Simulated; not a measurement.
The numbers below are computed, except where a source is named.
Initial-state core-level shifts of neutral actinium when its valence configuration changes from [Rn] 6d1 7s2. Code: a radial shooting solver on a logarithmic mesh with Libxc functionals. Model: Dirac Kohn-Sham, PBE, spin-unpolarised, spherical densities, finite nucleus; open shells fill j = l - 1/2 first; Fermi nuclear charge, rms radius 5.6697 fm. Shifts are changes of the shell-averaged eigenvalues in eV (positive: less bound); the change of the density at the nucleus, which sets a Mossbauer isomer shift, is in e/bohr^3, on a base of 4.846e+06.

valence                  2s      3s      4s      5d  density at nucleus
7s2 7p1              -2.196  -2.190  -2.182  -2.169               +45.0
5f2 6d1              +1.114  +1.349  +1.328  +1.142              -268.1
5f0.5 6d0.5 7s1 7p1  +0.465  +0.586  +0.574  +0.459              -124.6
6d1 7s1 7p1          -0.997  -1.001  -1.001  -0.991               -93.6
6d0.5 7s1 7p1.5      -2.058  -2.059  -2.056  -2.038               -77.0
7s1 7p2              -3.159  -3.157  -3.148  -3.120               -58.3

Cost: 7 timed runs behind this needed 0.24 to 0.91 s of wall time each (median 0.26 s), on one thread (processor not recorded).
